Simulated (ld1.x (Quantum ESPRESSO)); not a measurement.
**Building the PAW potential for europium (LDA (PZ), fully relativistic).**

Input for ld1.x (Quantum ESPRESSO) 7.5:

```
&input
   title='Eu', zed=63., rel=2, dft='PZ', iswitch=3,
   config='[Xe] 4f6.5 5d0.5 6s2 6p0', rel_dist='average',
   nld=7, rlderiv=3.95, eminld=-5.0, emaxld=5.0, deld=0.02
 /
 &inputp
   pseudotype=3, lpaw=.true., tm=.true., lloc=-1, rcloc=2.70,
   nlcc=.true., new_core_ps=.true.,
   which_augfun='PSQ', rmatch_augfun_nc=.true.,
   file_pseudopw='Eu.UPF', file_wfcaegen='ae.wfc', file_wfcncgen='nc.wfc', file_beta='beta', file_chi='chi', file_wfcusgen='us.wfc'
 /
8
5S  1  0   2.00   0.00  2.20  2.65  0.0
6S  2  0   2.00   0.00  2.20  2.65  0.0
5P  2  1   6.00   0.00  2.10  2.50  0.0
6P  3  1   0.00   0.00  2.10  2.50  0.0
5D  3  2   0.50   0.00  3.40  3.65  0.0
5D  3  2   0.00   3.90  3.40  3.65  0.0
4F  4  3   6.50   0.00  0.70  0.80  0.0
4F  4  3   0.00   1.10  0.70  0.80  0.0
 &test
   configts(1)='4f6.5 5s2 5p6 5d0.5 6s2 6p0'
 /
```

Command:

```bash
ld1.x < Eu.in > Eu.out
```

The program printed (shortened: banner, matrices, multipoles, cross overlaps and the repeated all-electron block are left out):

```
[... start of the log left out ...]
     Speed at rcutus      0.166 a.u.,  v/c =  0.001209,  (v/c)^2 =  0.00000146

     Wfc 5D LC norm =  0.99994129 SC norm =  0.00005870 missing  0.00000001
     Speed at rcutus      0.266 a.u.,  v/c =  0.001940,  (v/c)^2 =  0.00000376

     Wfc 5D LC norm =  0.99994536 SC norm =  0.00005314 missing  0.00000151
     Speed at rcutus      0.277 a.u.,  v/c =  0.002021,  (v/c)^2 =  0.00000408

     Wfc 4F LC norm =  0.99951145 SC norm =  0.00048855 missing  0.00000000
     Speed at rcutus      4.265 a.u.,  v/c =  0.031124,  (v/c)^2 =  0.00096871

     Wfc 4F LC norm =  0.99952152 SC norm =  0.00047846 missing  0.00000002
     Speed at rcutus      4.259 a.u.,  v/c =  0.031081,  (v/c)^2 =  0.00096604
      Wfc-us  5S rcutus= 2.669  Estimated cut-off energy=     8.11 Ry
      Wfc-us  6S rcutus= 2.669  Estimated cut-off energy=    16.56 Ry
      Wfc-us  5P rcutus= 2.477  Estimated cut-off energy=    13.96 Ry
      Wfc-us  5P rcutus= 2.477  Estimated cut-off energy=    13.79 Ry
      Wfc-us  6P rcutus= 2.477  Estimated cut-off energy=    25.88 Ry
      Wfc-us  6P rcutus= 2.477  Estimated cut-off energy=    25.12 Ry
      Wfc-us  5D rcutus= 3.695  Estimated cut-off energy=     8.49 Ry
      Wfc-us  5D rcutus= 3.695  Estimated cut-off energy=     8.46 Ry
      Wfc-us  5D rcutus= 3.695  Estimated cut-off energy=    13.86 Ry
      Wfc-us  5D rcutus= 3.695  Estimated cut-off energy=    13.71 Ry
      Wfc-us  4F rcutus= 0.804  Estimated cut-off energy=   239.48 Ry
      Wfc-us  4F rcutus= 0.804  Estimated cut-off energy=   239.34 Ry
      Wfc-us  4F rcutus= 0.804  Estimated cut-off energy=   245.16 Ry
      Wfc-us  4F rcutus= 0.804  Estimated cut-off energy=   244.74 Ry

     Required augmentation: PSQ   radius:    3.650000

 %%%%%%%%%%%%%%%%%%%%%%%%%%%%%%%%%%%%%%%%%%%%%%%%%%%%%%%%%%%%%%%%%%%%%%%%%%%%%%
     Error in routine find_q (1):
     too many iterations
 %%%%%%%%%%%%%%%%%%%%%%%%%%%%%%%%%%%%%%%%%%%%%%%%%%%%%%%%%%%%%%%%%%%%%%%%%%%%%%

     stopping ...
```

The run stopped because no Bessel wave vectors were found for the pseudised augmentation function at its matching radius.

The run took about 1 s on one core of a shared server CPU.
